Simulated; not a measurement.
Values are calculated unless marked as measured or tabulated.
Coulomb parameter of the 5f shell of the fermium ion Fm+ in the model configuration [Rn] 5f10 6d2 7s1, as a second difference U = [E(n + 0.5) + E(n - 0.5) - 2 E(n)] / (0.5)^2 with all orbitals relaxed. "Bare": the charge of the atom changes with n. "Screened": the 6d shell takes up the change at fixed total charge, which measures U(5f,5f) + U(6d,6d) - 2 U(5f,6d). Code: a radial shooting solver on a logarithmic mesh with Libxc functionals. Model: Dirac Kohn-Sham, PBE, spin-unpolarised, spherical densities, finite nucleus; open shells are shared between the two j in proportion to 2j + 1; Fermi nuclear charge, rms radius 5.89 fm (estimated from 0.836 A^(1/3) + 0.57 fm).

case                   configuration  E - E(n) (eV)
start              [Rn] 5f10 6d2 7s1          0.000
bare +0.5        [Rn] 5f10.5 6d2 7s1         -8.769
bare -0.5         [Rn] 5f9.5 6d2 7s1         12.116
screened +0.5  [Rn] 5f10.5 6d1.5 7s1         -5.535
screened -0.5   [Rn] 5f9.5 6d2.5 7s1          6.395

U(bare) = 13.388 eV, U(screened by 6d) = 3.441 eV, against the Slater integral F0(5f,5f) = 23.429 eV with frozen orbitals.

Run times: 5 timed runs behind this needed 0.23 to 0.24 s of wall time each (median 0.24 s), on one thread (processor not recorded).
